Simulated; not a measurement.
Results of a calculation; reference values are marked as such.
All-electron atom: neutral rutherfordium in [Rn] 5f14 6d2 7s1 7p1 (not the ground configuration). Code: a radial shooting solver on a logarithmic mesh with Libxc functionals. Model: scalar-relativistic Kohn-Sham, PBE, spin-polarised, spherical densities, finite nucleus; open shells are filled with parallel spins first (spin-orbit coupling, left out, can overturn this in heavy ions); Fermi nuclear charge, rms radius 5.95 fm (estimated from 0.836 A^(1/3) + 0.57 fm).

Local quantities along the radius. ELF = 1/(1 + alpha^2) is the electron localisation function; alpha = (tau - tau_W)/tau_unif compares the Pauli kinetic energy density with that of the uniform gas (summed over spins). tau is taken from the large components.

```
   r/bohr * ELF (the largest magnitude, 1, reaches the edge; | marks zero)
0.0005732 |                                                      *
0.0007958 |                                                      *
 0.001105 |                                                      *
 0.001546 |                                                      *
 0.002146 |                                                      *
 0.002979 |                                                      *
 0.004168 |                                                      *
 0.005787 |                                                    *
 0.008033 |                                              *
  0.01124 |                            *
   0.0156 |                 *
  0.02166 |                          *
  0.03031 |                                       *
  0.04208 |                                    *
  0.05841 |                   *
  0.08174 |                            *
   0.1135 |                                     *
   0.1575 |                  *
   0.2204 |                                *
    0.306 |                                   *
   0.4248 |               *
   0.5944 |                                  *
   0.8251 |                            *
    1.145 |                         *
    1.603 |                         *
    2.225 |              *
    3.089 |                    *
    4.322 |                       *
        6 |             *
    8.329 |   *
    11.66 *
```

On this mesh the ELF has minima near r = 0.016, 0.058, 0.16, 0.42, 2.2 bohr, which separate the shells, and maxima near 0.036 (0.75), 0.11 (0.68), 0.26 (0.71), 0.59 (0.63), 1.4 (0.51), 3.7 (0.46).

Time and hardware: the calculation behind this took 0.63 s on one thread (processor not recorded).
